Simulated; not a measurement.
Born–Oppenheimer molecular dynamics of C₂H₇BClN (12 atoms, charge 0, multiplicity 1). It starts from a rough guess of a transition structure, not a stationary point.

Method: UKS B3LYP-D4/6-31G.

```
ensemble                      : NVE (velocity Verlet)
time step                     : 0.5 fs
steps asked                   : 150
starting velocities drawn for : 600 K
seed                          : 70110
```

Frames 1 fs apart, positions in Å, forces in eV/Å.

Velocities at 20 fs (Å/ps):

```
B -18.84 14.04 -9.55
N 20.43 -4.92 0.29
C -0.34 0.95 -0.40
C -7.03 1.63 3.60
H 34.55 -84.16 9.02
Cl 1.63 -0.98 -0.42
H -14.34 -4.77 43.09
H -32.87 -22.48 10.61
H -19.47 2.33 14.15
H 10.02 -9.98 11.62
H -45.56 -23.80 13.14
H 16.39 64.34 -26.63
```

```xyz
12
Properties=species:S:1:pos:R:3:forces:R:3 time_fs=20 energy_less_start_eV=-1.048 T=1413
B -0.473 0.911 0.246 -1.20 1.77 -1.06
N 0.671 -0.076 0.160 2.82 -2.50 -3.14
C 0.569 -1.587 0.480 1.34 1.03 -2.79
C -1.109 1.331 -0.980 0.23 -0.09 2.20
H 1.105 -0.243 -0.879 -1.84 1.67 2.35
Cl -0.616 1.778 1.964 0.20 -0.68 -0.53
H 1.514 0.189 0.658 0.14 0.87 0.68
H 0.402 -1.688 1.484 -0.88 -0.68 2.60
H 1.609 -1.884 0.209 -0.80 -0.81 0.37
H -0.165 -1.996 -0.218 -0.03 -0.21 0.53
H -1.845 2.110 -1.058 -0.37 0.29 0.13
H -0.924 0.839 -1.893 0.38 -0.67 -1.35
12
Properties=species:S:1:pos:R:3:forces:R:3 time_fs=21 energy_less_start_eV=-1.156 T=1494
B -0.492 0.926 0.236 -0.08 0.90 -0.50
N 0.692 -0.082 0.160 1.74 -2.34 -2.82
C 0.569 -1.586 0.478 0.58 0.88 -0.69
C -1.117 1.333 -0.976 -0.40 0.23 1.03
H 1.131 -0.318 -0.859 -1.64 2.30 2.15
Cl -0.615 1.776 1.964 0.15 -0.70 -0.56
H 1.501 0.188 0.704 0.31 0.86 0.47
H 0.365 -1.713 1.505 -0.53 -0.41 1.17
H 1.587 -1.886 0.225 -0.09 -1.08 0.28
H -0.156 -2.007 -0.205 -0.29 -0.21 0.15
H -1.892 2.087 -1.044 -0.09 0.10 0.18
H -0.906 0.900 -1.925 0.34 -0.53 -0.87
12
Properties=species:S:1:pos:R:3:forces:R:3 time_fs=22 energy_less_start_eV=-1.198 T=1526
B -0.512 0.942 0.226 0.95 0.11 0.27
N 0.715 -0.089 0.157 0.89 -1.92 -1.77
C 0.570 -1.584 0.477 -0.43 0.60 1.55
C -1.124 1.335 -0.971 -1.01 0.48 -0.72
H 1.142 -0.372 -0.818 -1.16 2.68 1.43
Cl -0.613 1.775 1.963 0.10 -0.72 -0.60
H 1.490 0.196 0.755 0.15 0.66 0.02
H 0.323 -1.743 1.538 -0.05 -0.02 -0.45
H 1.564 -1.898 0.244 0.67 -1.32 0.19
H -0.149 -2.020 -0.189 -0.52 -0.19 -0.20
H -1.940 2.065 -1.028 0.25 -0.13 0.20
H -0.884 0.956 -1.966 0.14 -0.24 0.09
12
Properties=species:S:1:pos:R:3:forces:R:3 time_fs=23 energy_less_start_eV=-1.089 T=1441
B -0.530 0.957 0.216 1.83 -0.54 1.14
N 0.738 -0.098 0.153 0.01 -1.16 0.19
C 0.570 -1.582 0.476 -1.24 0.16 3.02
C -1.132 1.337 -0.966 -1.52 0.75 -2.48
H 1.141 -0.400 -0.764 -0.30 2.65 -0.04
Cl -0.611 1.774 1.962 0.06 -0.75 -0.63
H 1.481 0.210 0.805 -0.18 0.35 -0.59
H 0.281 -1.772 1.567 0.38 0.36 -1.55
H 1.546 -1.923 0.264 1.13 -1.41 0.14
H -0.147 -2.035 -0.176 -0.60 -0.07 -0.41
H -1.985 2.042 -1.011 0.56 -0.30 0.17
H -0.862 1.010 -2.006 -0.12 -0.04 1.04
12
Properties=species:S:1:pos:R:3:forces:R:3 time_fs=24 energy_less_start_eV=-0.853 T=1261
B -0.547 0.972 0.207 2.50 -1.04 1.95
N 0.761 -0.107 0.149 -1.20 -0.09 3.03
C 0.569 -1.579 0.478 -1.51 -0.49 3.53
C -1.141 1.339 -0.964 -1.88 1.00 -3.80
H 1.138 -0.403 -0.711 0.95 2.10 -2.36
Cl -0.610 1.772 1.961 0.01 -0.77 -0.66
H 1.470 0.227 0.850 -0.43 0.03 -1.17
H 0.242 -1.798 1.581 0.67 0.68 -2.03
H 1.540 -1.960 0.286 0.98 -1.22 0.18
H -0.150 -2.050 -0.167 -0.48 0.14 -0.45
H -2.026 2.017 -0.992 0.73 -0.34 0.10
H -0.840 1.063 -2.036 -0.36 0.00 1.68
12
Properties=species:S:1:pos:R:3:forces:R:3 time_fs=25 energy_less_start_eV=-0.642 T=1101
B -0.562 0.987 0.199 2.92 -1.36 2.52
N 0.783 -0.117 0.148 -2.44 0.81 5.56
C 0.568 -1.577 0.482 -1.23 -1.26 3.21
C -1.152 1.343 -0.964 -1.98 1.13 -4.46
H 1.144 -0.386 -0.681 2.09 1.41 -4.46
Cl -0.608 1.770 1.960 -0.02 -0.78 -0.67
H 1.455 0.244 0.884 -0.46 -0.22 -1.52
H 0.210 -1.818 1.576 0.81 0.91 -2.01
H 1.542 -2.010 0.309 0.32 -0.75 0.26
H -0.159 -2.064 -0.161 -0.21 0.42 -0.37
H -2.059 1.988 -0.972 0.73 -0.24 0.01
H -0.822 1.116 -2.051 -0.52 -0.07 1.92
12
Properties=species:S:1:pos:R:3:forces:R:3 time_fs=26 energy_less_start_eV=-0.724 T=1163
B -0.574 1.000 0.194 3.04 -1.49 2.73
N 0.804 -0.126 0.150 -2.76 0.74 5.38
C 0.565 -1.575 0.489 -0.63 -1.92 2.27
C -1.165 1.348 -0.968 -1.80 1.09 -4.35
H 1.169 -0.355 -0.692 2.07 1.33 -4.06
Cl -0.606 1.768 1.959 -0.06 -0.78 -0.66
H 1.436 0.260 0.903 -0.23 -0.31 -1.53
H 0.186 -1.829 1.552 0.77 1.04 -1.51
H 1.547 -2.067 0.336 -0.47 -0.15 0.31
H -0.169 -2.074 -0.160 0.11 0.69 -0.25
H -2.085 1.957 -0.952 0.53 -0.02 -0.08
H -0.808 1.169 -2.047 -0.58 -0.21 1.75
12
Properties=species:S:1:pos:R:3:forces:R:3 time_fs=27 energy_less_start_eV=-0.981 T=1357
B -0.583 1.011 0.192 2.89 -1.47 2.55
N 0.822 -0.134 0.156 -2.16 0.11 2.49
C 0.561 -1.576 0.498 0.11 -2.26 0.82
C -1.178 1.353 -0.975 -1.41 0.89 -3.42
H 1.214 -0.311 -0.740 0.93 1.54 -1.27
Cl -0.604 1.766 1.957 -0.09 -0.77 -0.63
H 1.415 0.272 0.909 0.22 -0.22 -1.13
H 0.168 -1.830 1.514 0.51 1.02 -0.50
H 1.548 -2.125 0.364 -1.06 0.42 0.29
H -0.178 -2.078 -0.160 0.37 0.87 -0.16
H -2.107 1.926 -0.932 0.20 0.25 -0.16
H -0.801 1.220 -2.026 -0.50 -0.38 1.13
12
Properties=species:S:1:pos:R:3:forces:R:3 time_fs=28 energy_less_start_eV=-1.024 T=1389
B -0.590 1.022 0.191 2.54 -1.34 2.04
N 0.840 -0.143 0.163 -1.61 -0.26 -0.61
C 0.558 -1.578 0.507 0.93 -2.20 -0.98
C -1.193 1.359 -0.985 -0.99 0.62 -1.76
H 1.267 -0.253 -0.800 -0.30 1.32 1.45
Cl -0.603 1.763 1.956 -0.11 -0.75 -0.59
H 1.396 0.283 0.903 0.78 0.02 -0.44
H 0.156 -1.821 1.472 -0.02 0.84 0.97
H 1.539 -2.179 0.396 -1.34 0.84 0.22
H -0.183 -2.073 -0.163 0.52 0.93 -0.14
H -2.127 1.897 -0.915 -0.18 0.52 -0.23
H -0.797 1.266 -1.996 -0.23 -0.54 0.06
12
Properties=species:S:1:pos:R:3:forces:R:3 time_fs=29 energy_less_start_eV=-0.817 T=1233
B -0.594 1.031 0.192 2.09 -1.17 1.35
N 0.856 -0.151 0.170 -1.35 -0.20 -2.63
C 0.555 -1.582 0.516 1.68 -1.83 -2.65
C -1.209 1.366 -0.997 -0.74 0.33 0.30
H 1.318 -0.182 -0.847 -1.09 0.72 3.02
Cl -0.601 1.761 1.954 -0.13 -0.73 -0.53
H 1.384 0.293 0.893 1.24 0.28 0.29
H 0.143 -1.805 1.439 -0.66 0.61 2.44
H 1.518 -2.225 0.430 -1.31 1.08 0.12
H -0.184 -2.059 -0.166 0.52 0.87 -0.18
H -2.148 1.873 -0.899 -0.44 0.68 -0.29
H -0.796 1.308 -1.964 0.19 -0.64 -1.23
12
Properties=species:S:1:pos:R:3:forces:R:3 time_fs=30 energy_less_start_eV=-0.636 T=1096
B -0.597 1.039 0.195 1.62 -1.00 0.62
N 0.871 -0.160 0.175 -1.07 0.28 -3.41
C 0.554 -1.587 0.523 1.92 -1.39 -3.27
C -1.226 1.372 -1.008 -0.59 0.07 2.03
H 1.358 -0.105 -0.866 -1.51 0.00 3.60
Cl -0.599 1.758 1.952 -0.14 -0.71 -0.47
H 1.384 0.307 0.886 1.35 0.32 0.68
H 0.123 -1.782 1.428 -1.00 0.55 2.99
H 1.483 -2.261 0.465 -0.99 1.10 0.02
H -0.180 -2.037 -0.172 0.38 0.70 -0.26
H -2.173 1.855 -0.886 -0.47 0.71 -0.36
H -0.793 1.344 -1.945 0.52 -0.63 -2.17
12
Properties=species:S:1:pos:R:3:forces:R:3 time_fs=31 energy_less_start_eV=-0.683 T=1130
B -0.598 1.046 0.198 1.19 -0.85 -0.05
N 0.886 -0.169 0.178 -0.58 1.16 -3.07
C 0.555 -1.593 0.527 1.30 -0.89 -2.39
C -1.242 1.379 -1.018 -0.30 -0.11 2.75
H 1.384 -0.028 -0.851 -1.66 -0.69 3.47
Cl -0.598 1.755 1.950 -0.15 -0.68 -0.40
H 1.397 0.323 0.885 1.01 0.02 0.58
H 0.095 -1.754 1.446 -0.72 0.68 2.12
H 1.440 -2.287 0.500 -0.39 0.87 -0.08
H -0.172 -2.008 -0.179 0.13 0.44 -0.36
H -2.203 1.845 -0.877 -0.27 0.62 -0.46
H -0.786 1.374 -1.945 0.44 -0.57 -2.13
```

Of the whole run (75 fs, mean temperature of the second half 996 K): The conserved energy stayed within 0.59 meV per atom of its start (net change -0.018 meV per atom), so the integration is sound. The kinetic energy rose, since the run started high on the potential surface and went downhill. A run of 0.075 ps of so small a system gives no equilibrium averages. The orbitals were unrestricted but ended closed-shell. Limits of this set-up: no polarisation functions.

The run took 12 min on 1 thread of Arm Neoverse V2, with other jobs on the host, peak memory 0.2 GiB.
